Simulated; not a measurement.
`COC(F)C(F)F` + H–F → `FC(F)C(F)F` + CH₃OH at 700 K and 1 bar (substitution at a C–O bond).

Gas-phase electronic energies from the program, PBE0-D4/def2-TZVP geometries. CCSD(T)/CBS is the MP2 limit (def2-TZVPP, def2-QZVPP) plus CCSD(T) − MP2 in def2-TZVPP, frozen cores. This one scheme is used for every species. One conformer a species, not always the lowest.

```json
{"species": "`COC(F)C(F)F`", "CCSD(T)/CBS energy (Eh)": "-491.69210", "H − E (kJ/mol)": "310.0", "S (J/(mol·K))": "483.1"}
{"species": "H–F", "CCSD(T)/CBS energy (Eh)": "-100.39570", "H − E (kJ/mol)": "45.2", "S (J/(mol·K))": "198.5"}
{"species": "`FC(F)C(F)F`", "CCSD(T)/CBS energy (Eh)": "-476.45942", "H − E (kJ/mol)": "182.7", "S (J/(mol·K))": "405.4"}
{"species": "CH₃OH", "CCSD(T)/CBS energy (Eh)": "-115.61712", "H − E (kJ/mol)": "170.8", "S (J/(mol·K))": "288.5"}
```

H − E and S are ideal-gas, rigid-rotor, harmonic terms from PBE0-D4/def2-TZVP, for one conformer and one mirror image of each species. 1 Eh = 2625.50 kJ/mol, R = 8.31446 J/(mol·K).

Question: By hand: ΔE, ΔH, ΔS and ΔG.

Answer: ΔE = (-476.45942) + (-115.61712) − (-491.69210) − (-100.39570) = 0.01126 Eh = 29.6 kJ/mol. Δ(H − E) = 182.7 + 170.8 − 310.0 − 45.2 = -1.7, so ΔH = 27.9 kJ/mol. ΔS = 405.4 + 288.5 − 483.1 − 198.5 = 12.3 J/(mol·K). ΔG = 27.9 − 700 × (12.3)/1000 = 19.3 kJ/mol.

Question: By hand: the equilibrium constant, and the temperature at which ΔG would vanish if ΔH and ΔS stayed fixed.

Answer: log₁₀ K = −ΔG/(RT ln 10) = -1.4. ΔG = 0 at ΔH/ΔS = 2268 K, though so small a ΔS makes that figure unsure.

The number of gas molecules stays the same, so ΔS is small and ΔH decides. A doubt of 5 kJ/mol in ΔE shifts log₁₀ K by 0.4 here. Other conformers and mirror images would add mixing entropy, several J/(mol·K) or more a flexible species. These are equilibria of isolated gas molecules and say nothing of rates. Largest T1 diagnostic: 0.012 (customary marks: 0.02 for closed shells, 0.045 for open ones).

Wall times of runs on species here (2 to 12 atoms): PBE0-D4/def2-TZVPP single point (4 runs), 0.15 to 2.2 s each on 2 to 8 threads; PBE0-D4/def2-TZVP relaxation (4 runs), 0.76 to 22 s each on 2 to 8 threads; MP2/def2-QZVPP single point (2 runs), 14 to 19 s each on 4 to 8 threads; CCSD(T)/def2-QZVPP single point (2 runs), 0.75 to 87 s each on 2 threads; PBE0-D4/def2-TZVP vibrational analysis (4 runs), 1.2 s to 2.2 min each on 2 to 8 threads; CCSD(T)/def2-TZVPP single point (4 runs), 0.25 s to 5.7 min each on 2 to 8 threads. The processor was Arm Neoverse V2 (where recorded). Some hosts were shared, and the program was a development build.
